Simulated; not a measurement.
Reactions of `FC(Cl)C(F)(F)Br`.

Program: an electronic-structure code. Geometries: PBE0-D4/def2-TZVP. ΔE: electronic, gas phase. CCSD(T)/CBS adds triple-zeta CCSD(T) − MP2 to the extrapolated MP2 energy (def2 sets, frozen cores). This one scheme is used for every species, atoms too. Open shells (•) are unrestricted, without spin–orbit coupling. Spin–orbit coupling would lower the free atoms: a little for C, Cl, F; clearly for Br. Bonds to Br are less sure, by a few kJ/mol each and by 10 to 20 or more in all where they break to atoms, as the def2 sets lack core-valence functions. Scalar relativity is left out up to krypton. Each species was taken in one conformer, which may not be the lowest.

Question: Order these by ΔE at CCSD(T)/CBS, lowest first. (Best estimate.)
A. `FC(Cl)C(F)(F)Br` → Br• + 2 C• + Cl• + 3 F• + H•
B. `FC(Cl)C(F)(F)Br` + H–F → `FC(Cl)C(F)(F)F` + HBr
C. `FC(Cl)C(F)(F)Br` + HCl → `FC(F)(Cl)Br` + `FCCl`
D. `FC(Cl)C(F)(F)Br` + H₂ → `FC(F)Br` + `FCCl`
E. `FC(Cl)C(F)(F)Br` → `FC(F)(Cl)Br` + `[CH]F`
F. `FC(Cl)C(F)(F)Br` → `F[C]F` + `FC(Cl)Br`
G. `FC(Cl)C(F)(F)Br` + `BO` → `BOC(F)Cl` + `FC(F)Br`

Answer: D (-0.57 eV), B (-0.28 eV), G (+0.18 eV), C (+0.44 eV), F (+2.53 eV), E (+3.99 eV), A (+29.64 eV).

Largest T1 diagnostic: 0.018, for `[CH]F`.

Wall times of runs on species here: PBE0-D4/def2-TZVP vibrational analysis (14 runs), 0.15 s to 3 min each. They ran on 2 to 4 threads of various AMD EPYC, Arm Neoverse and Intel Xeon processors (where recorded), plus one NVIDIA H100 GPU for one of the runs. Some shared hosts and GPUs; development build.
